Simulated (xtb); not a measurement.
C₂H₅S, doublet, at a GFN2-xTB geometry.

Input for xtb:
```
$ xtb mol.xyz --gfn 1 --uhf 1 --alpb ether --json

# file mol.xyz
8

C      1.59120474    -0.30906457    -0.07423518
C      0.14127741    -0.74696820    -0.19413812
S     -1.00497093     0.59920090     0.15218980
H      1.79862002     0.04821331     0.93193225
H      2.24903285    -1.14856825    -0.29044018
H      1.80540898     0.49349823    -0.77641106
H     -0.08762157    -1.54584703     0.51354516
H     -0.08079833    -1.09831398    -1.20342314
```

### Question
What does this run give for the total energy, partial charges in atom order, dipole moment?

### Answer

```
Item                                                                                             Result
-----------------------------  ------------------------------------------------------------------------
total energy                                                                              -21.108132 Ry
partial charges in atom order  C1 -0.10, C2 0.02, S3 -0.13, H4 0.04, H5 0.04, H6 0.04, H7 0.05, H8 0.05
dipole moment                                                                                    1.84 D
```
